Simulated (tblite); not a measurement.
Parent: `[OH:1][Si@@H:2]1[CH:3]=[CH:4][O:5]1` with H–O1–Si2–C3 50°, C2H4O2Si.

Structures optimised with GFN2-xTB, isolated species. One conformer each, not checked by frequencies here.

| coordinate of the parent | value |
| --- | --- |
| O1–Si2 | 1.614 Å |
| Si2–C3 | 1.891 Å |
| C3=C4 | 1.333 Å |
| C4–O5 | 1.381 Å |
| Si2–O5 | 1.710 Å |
| O1–Si2–C3 | 125.0° |
| O1–Si2–O5 | 113.8° |
| C3–Si2–O5 | 74.7° |
| Si2–C3–C4 | 85.8° |
| C3–C4–O5 | 107.6° |
| Si2–O5–C4 | 91.8° |

Problem. How does the shared frame change in `[OH:1][Si@:2]1([c:3]2[cH:4][cH:5][cH:6][s:7]2)[CH:8]=[CH:9][O:10]1` with H–O1–Si2–C3 -165°, O1–Si2–C3–C4 155°, C6H6O2SSi? Atoms pair as O1 = O1, Si2 = Si2, C3 = C8, C4 = C9, O5 = O10 (parent first).

Solution. 
```json
{"parent": "O1–Si2", "relative": "O1–Si2", "value in the relative": "1.619 Å", "change": "+0.005"}
{"parent": "Si2–C3", "relative": "Si2–C8", "value in the relative": "1.894 Å", "change": "+0.003"}
{"parent": "C3=C4", "relative": "C8=C9", "value in the relative": "1.331 Å", "change": "-0.002"}
{"parent": "C4–O5", "relative": "C9–O10", "value in the relative": "1.379 Å", "change": "-0.002"}
{"parent": "Si2–O5", "relative": "Si2–O10", "value in the relative": "1.714 Å", "change": "+0.004"}
{"parent": "O1–Si2–C3", "relative": "O1–Si2–C8", "value in the relative": "123.2°", "change": "-1.8"}
{"parent": "O1–Si2–O5", "relative": "O1–Si2–O10", "value in the relative": "112.9°", "change": "-0.9"}
{"parent": "C3–Si2–O5", "relative": "C8–Si2–O10", "value in the relative": "74.6°", "change": "-0.1"}
{"parent": "Si2–C3–C4", "relative": "Si2–C8–C9", "value in the relative": "85.7°", "change": "-0.1"}
{"parent": "C3–C4–O5", "relative": "C8–C9–O10", "value in the relative": "107.9°", "change": "+0.3"}
{"parent": "Si2–O5–C4", "relative": "Si2–O10–C9", "value in the relative": "91.7°", "change": "-0.1"}
```

Of the parent's bonds, O1–Si2 and Si2–O5 change most and about equally (+0.004 to +0.005 Å). Bonds of the relative outside the shared frame: Si2–C3 1.856, C3–C4 1.365, C4–C5 1.409, C5–C6 1.359, C6–S7 1.717, C3–S7 1.729 Å. Point group C1 → C1.

Problem. How does the shared frame change in `[CH2:1]=[N:2][Si@:3]1([OH:4])[CH:5]=[CH:6][O:7]1` with C1–N2–Si3–O4 122°, N2–Si3–O4–H 140°, C3H5NO2Si? Atoms pair as O1 = O4, Si2 = Si3, C3 = C5, C4 = C6, O5 = O7 (parent first).

Solution. 
```csv
parent,relative,value in the relative,change
O1–Si2,O4–Si3,1.618 Å,+0.004
Si2–C3,Si3–C5,1.895 Å,+0.004
C3=C4,C5=C6,1.332 Å,-0.001
C4–O5,C6–O7,1.378 Å,-0.003
Si2–O5,Si3–O7,1.713 Å,+0.003
O1–Si2–C3,O4–Si3–C5,122.3°,-2.7
O1–Si2–O5,O4–Si3–O7,113.9°,+0.1
C3–Si2–O5,C5–Si3–O7,74.6°,-0.1
Si2–C3–C4,Si3–C5–C6,85.6°,-0.2
C3–C4–O5,C5–C6–O7,107.9°,+0.3
Si2–O5–C4,Si3–O7–C6,91.8°,0.0
```

Of the parent's bonds, O1–Si2, Si2–C3, C4–O5 and Si2–O5 change most and about equally (-0.003 to +0.004 Å). Bonds of the relative outside the shared frame: C1=N2 1.246, N2–Si3 1.718 Å. Point group C1 → C1.

Problem. How does the shared frame change in `[CH3:1][N:2]([CH3:3])[Si@:4]1([OH:5])[CH:6]=[CH:7][O:8]1` with C1–N2–Si4–O5 31°, N2–Si4–O5–H 151°, C4H9NO2Si? Atoms pair as O1 = O5, Si2 = Si4, C3 = C6, C4 = C7, O5 = O8 (parent first).

Solution. 
```csv
parent,relative,value in the relative,change
O1–Si2,O5–Si4,1.625 Å,+0.011
Si2–C3,Si4–C6,1.900 Å,+0.009
C3=C4,C6=C7,1.330 Å,-0.003
C4–O5,C7–O8,1.379 Å,-0.002
Si2–O5,Si4–O8,1.711 Å,+0.001
O1–Si2–C3,O5–Si4–C6,119.2°,-5.8
O1–Si2–O5,O5–Si4–O8,113.6°,-0.2
C3–Si2–O5,C6–Si4–O8,74.6°,-0.1
Si2–C3–C4,Si4–C6–C7,85.4°,-0.4
C3–C4–O5,C6–C7–O8,108.2°,+0.6
Si2–O5–C4,Si4–O8–C7,91.8°,0.0
```

Of the parent's bonds, O1–Si2 changes most (+0.011 Å). Bonds of the relative outside the shared frame: C1–N2 1.441, N2–C3 1.443, N2–Si4 1.702 Å. Point group C1 → C1.

Problem. How does the shared frame change in `[OH:1][Si@:2]1([N:3]([SiH3:4])[SiH3:5])[CH:6]=[CH:7][O:8]1` with H–O1–Si2–N3 -165°, O1–Si2–N3–Si4 -18°, C2H9NO2Si3? Atoms pair as O1 = O1, Si2 = Si2, C3 = C6, C4 = C7, O5 = O8 (parent first).

Solution. 
```json
{"parent": "O1–Si2", "relative": "O1–Si2", "value in the relative": "1.620 Å", "change": "+0.006"}
{"parent": "Si2–C3", "relative": "Si2–C6", "value in the relative": "1.892 Å", "change": "+0.001"}
{"parent": "C3=C4", "relative": "C6=C7", "value in the relative": "1.329 Å", "change": "-0.004"}
{"parent": "C4–O5", "relative": "C7–O8", "value in the relative": "1.378 Å", "change": "-0.003"}
{"parent": "Si2–O5", "relative": "Si2–O8", "value in the relative": "1.707 Å", "change": "-0.003"}
{"parent": "O1–Si2–C3", "relative": "O1–Si2–C6", "value in the relative": "122.2°", "change": "-2.8"}
{"parent": "O1–Si2–O5", "relative": "O1–Si2–O8", "value in the relative": "113.1°", "change": "-0.7"}
{"parent": "C3–Si2–O5", "relative": "C6–Si2–O8", "value in the relative": "74.9°", "change": "+0.2"}
{"parent": "Si2–C3–C4", "relative": "Si2–C6–C7", "value in the relative": "85.3°", "change": "-0.5"}
{"parent": "C3–C4–O5", "relative": "C6–C7–O8", "value in the relative": "108.3°", "change": "+0.7"}
{"parent": "Si2–O5–C4", "relative": "Si2–O8–C7", "value in the relative": "91.5°", "change": "-0.3"}
```

Of the parent's bonds, O1–Si2 changes most (+0.006 Å). Bonds of the relative outside the shared frame: Si2–N3 1.711, N3–Si4 1.748, N3–Si5 1.747 Å. Point group C1 → C1.

Problem. How does the shared frame change in `[OH:1][Si@:2]1([C:3]([F:4])([F:5])[F:6])[CH:7]=[CH:8][O:9]1` with H–O1–Si2–C3 -165°, C3H3F3O2Si? Atoms pair as O1 = O1, Si2 = Si2, C3 = C7, C4 = C8, O5 = O9 (parent first).

Solution. 
```csv
parent,relative,value in the relative,change
O1–Si2,O1–Si2,1.605 Å,-0.009
Si2–C3,Si2–C7,1.889 Å,-0.002
C3=C4,C7=C8,1.334 Å,+0.001
C4–O5,C8–O9,1.388 Å,+0.007
Si2–O5,Si2–O9,1.693 Å,-0.017
O1–Si2–C3,O1–Si2–C7,130.7°,+5.7
O1–Si2–O5,O1–Si2–O9,115.8°,+2.0
C3–Si2–O5,C7–Si2–O9,75.3°,+0.6
Si2–C3–C4,Si2–C7–C8,85.4°,-0.4
C3–C4–O5,C7–C8–O9,107.4°,-0.2
Si2–O5–C4,Si2–O9–C8,91.8°,0.0
```

Of the parent's bonds, Si2–O5 changes most (-0.017 Å). Bonds of the relative outside the shared frame: Si2–C3 1.935, C3–F4 1.346, C3–F5 1.345, C3–F6 1.342 Å. Point group C1 → C1.

The numbers are calculated, not measured.

Cost: 6 timed runs behind this (GFN2-xTB geometry optimisation; inputs of 9 to 17 atoms) needed 0.22 to 3.5 s of wall time each (median 1.6 s), on one thread of Arm Neoverse N1. The hosts were shared with other jobs, which can slow a run.
